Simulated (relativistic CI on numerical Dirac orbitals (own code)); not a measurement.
**Hs XXIX: q coefficients and field-shift factors**

Method of calculation: Dirac-Coulomb-Breit CI, KLI orbitals optimised for each configuration, derivatives by finite differences, unscaled Slater integrals, QED left out (own radial code, finite nucleus).

Configuration list (outside the closed core [Xe] 4f14): 5d¹⁰5f6s, 5d¹⁰5f², 5d¹⁰6s², 5d¹⁰5f6p, 5d¹⁰6s6p, 5d¹⁰5f6d, 5d⁹5f²6s, 5d¹⁰6p². Levels of other configurations are missing.

With x = (α/α₀)² − 1 an excitation energy changes as ω = ω₀ + qx; K = 2q/ω₀ is the relative enhancement. Terms are leading LS components, so labels can repeat. The field-shift factor is F = δν/δ⟨r²⟩ for the transition from the lowest level.

Lowest level 5d¹⁰5f² ³H4.

```tsv
Level	ω₀ (cm⁻¹)	q (cm⁻¹)	F (GHz/fm²)
5d¹⁰5f² ³F2	16182	299	5.09
5d¹⁰5f² ³H5	50213	44390	24.9
5d¹⁰5f² ¹G4	58919	42460	28.2
5d¹⁰5f² ³P0	59634	-28430	181
5d¹⁰5f² ³F3	59745	43710	27.5
5d¹⁰5f6s ³F°2	66770	-1.227e+06	7360
5d¹⁰5f6s ³F°3	72379	-1.223e+06	7340
5d¹⁰5f² ³H6	78782	51950	32.6
5d¹⁰5f² ³P2	83203	41970	31.3
5d¹⁰5f² ³P1	94571	42580	34.8
5d¹⁰5f² ³F4	113258	88150	52.9
5d¹⁰5f² ¹I6	115985	79350	49.1
5d¹⁰5f6s ³F°4	120006	-1.183e+06	7390
5d¹⁰5f6s ¹F°3	130410	-1.175e+06	7330
5d¹⁰6s² ¹S0	139137	-2.106e+06	12900
5d¹⁰5f² ³P2	139523	85440	58.3
5d¹⁰5f² ¹S0	195767	-249900	1700
5d¹⁰5f6p ³G3	428222	-1.123e+06	1560
5d¹⁰5f6p ³F2	440493	-1.108e+06	1540
5d¹⁰6s6p ³P°0	472486	-2.365e+06	8940
5d¹⁰5f6p ³D3	486591	-1.071e+06	1580
5d¹⁰5f6p ³G4	492923	-1.066e+06	1560
5d¹⁰6s6p ³P°1	504298	-2.353e+06	8910
```

At this charge transitions that keep the count of f electrons are usually good to a few per cent. Terms inside the open d or f shell come out 10 to 20 % too wide with unscaled integrals. Levels that differ in their count of f electrons can be misplaced by several ten thousand cm⁻¹, since the correlation energy of f electrons is missing or only estimated; rates across such gaps can be off by orders of magnitude.

Which transition from the lowest level has the largest |K|?

5d¹⁰5f6s ³F°2 at 66770 cm⁻¹, K = -36.8.
